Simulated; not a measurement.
Problem. Predict a relaxed structure of CoCp(CO)2 (C₇H₅CoO₂), charge 0, singlet, at PBE-D4/def2-SVP.

Solution. 
```
atom   x (Å)   y (Å)   z (Å)
 Co1  -0.535   0.107   0.454
  C2   1.521   0.104   0.261
  C3   0.976   1.060  -0.680
  C4   0.097   0.349  -1.535
  C5   0.124  -1.055  -1.148
  C6   1.035  -1.212  -0.066
  H7   2.221   0.341   1.071
  H8   1.182   2.136  -0.698
  H9  -0.509   0.774  -2.344
 H10  -0.457  -1.854  -1.625
 H11   1.289  -2.145   0.448
 C12  -0.623   0.672   2.082
 O13  -0.674   1.051   3.182
 C14  -2.246  -0.094   0.339
 O15  -3.400  -0.233   0.261
```
The metal has 7 neighbours: C 2.06 Å, C 2.12 Å, C 2.10 Å, C 2.09 Å, C 2.11 Å, C 1.73 Å, C 1.73 Å. This is one stationary point.

The relaxation made no stability test and no search for a lower SCF solution.

Cost: the PBE-D4/def2-SVP relaxation behind this (15 atoms in its input) took 15 s of wall time on 4 threads of Arm Neoverse V2. The host was shared, so the time is rough. The program was a development build.
